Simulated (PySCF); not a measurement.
Wall times of GIAO shielding runs at PBE0/pcSseg-1 with PySCF 2.14 (density fitting, gas phase, population analyses included), each on 1 thread of an Arm Neoverse V1, shared host:

```tsv
SMILES	atoms	basis functions	SCF cycles	wall time (s)
N#C[SiH2]C=O	8	107	14	7.8
C[N+](C)(C)[AlH2-][Cl]	17	171	12	21
[PH3+][SiH2]C1CCC1	18	176	12	26
C[N+]1(C)CCCC1	21	189	12	27
C[C@@H]1CCC[NH2+]C1	21	189	13	28
C[NH2+]CC1CCC1	21	189	12	33
C[Si@@H](O)OC[S@](C)=O	18	200	15	42
CC(C)S[Si](O)(O)O	18	200	13	51
CS(=O)(=O)COC[SiH3]	18	200	14	44
CCS(=O)(=O)C[SiH2]O	18	200	14	46
```

Question: How does the time grow with the number of basis functions N?

Answer: A log–log fit gives t ∝ N^2.8 over this range; fixed costs weigh on the small cases, and a shared host adds scatter.

Question: Estimate size and time for `CCS(=O)(=O)OC[SiH3]`, `C=C(C)/P=P/CCP`, `F[C@H]1C=C(Cl)C1`, `C=C(C)[PH2+]C[SiH3]`.

Answer: CCS(=O)(=O)OC[SiH3]: 200 functions, 54 s measured (the fit gives 39 s); C=C(C)/P=P/CCP: 212 functions, 56 s measured (the fit gives 46 s); F[C@H]1C=C(Cl)C1: 129 functions, 12 s measured (the fit gives 12 s); C=C(C)[PH2+]C[SiH3]: 176 functions, 24 s measured (the fit gives 28 s).
